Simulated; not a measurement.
Results of a calculation; reference values are marked as such.
Lv, configuration [Rn] 5f13 6d10 7s2 7p5 (a chosen configuration; the ground configuration is not known). Level of theory: Dirac Kohn-Sham, BLYP, spin-unpolarised, spherical densities, point nucleus; open shells fill j = l - 1/2 first (a radial shooting solver on a logarithmic mesh with Libxc functionals).

Radial electron density D(r) = 4 pi r^2 rho(r):

r (bohr),D(r) (e/bohr)
0.001843,160.0
0.002163,175.8
0.002538,190.7
0.002979,203.9
0.003496,214.4
0.004102,221.2
0.004814,223.5
0.005649,221.1
0.00663,214.2
0.00778,204.0
0.009203,192.3
0.0108,183.4
0.01267,180.0
0.01487,184.5
0.01745,196.9
0.02048,214.1
0.02404,229.7
0.02821,236.9
0.0331,231.4
0.03884,216.0
0.04558,201.1
0.05349,198.8
0.06277,213.6
0.07426,235.8
0.08714,242.3
0.1023,222.9
0.12,190.3
0.1408,171.6
0.1653,178.8
0.1939,191.8
0.2276,180.0
0.2671,140.1
0.3134,99.62
0.3678,82.15
0.4316,82.14
0.5065,79.48
0.5992,65.42
0.7031,48.68
0.8251,35.91
0.9683,27.59
1.136,21.39
1.333,16.03
1.565,11.45
1.836,7.840
2.155,5.183
2.529,3.330
2.968,2.077
3.483,1.239
4.12,0.6667
4.835,0.3313
5.673,0.1426
6.658,0.05123
7.813,0.01483
9.169,0.003359
10.76,0.0005723

D(r) has 5 maxima, at r = 0.00481, 0.0287, 0.0837, 0.199, 0.449 bohr, and minima at 0.0126, 0.0506, 0.145, 0.392 bohr, inside which lie 2.32, 10.45, 30.33, 64.10 electrons.

Run time: the calculation behind this took 0.26 s of wall time on one thread (processor not recorded).
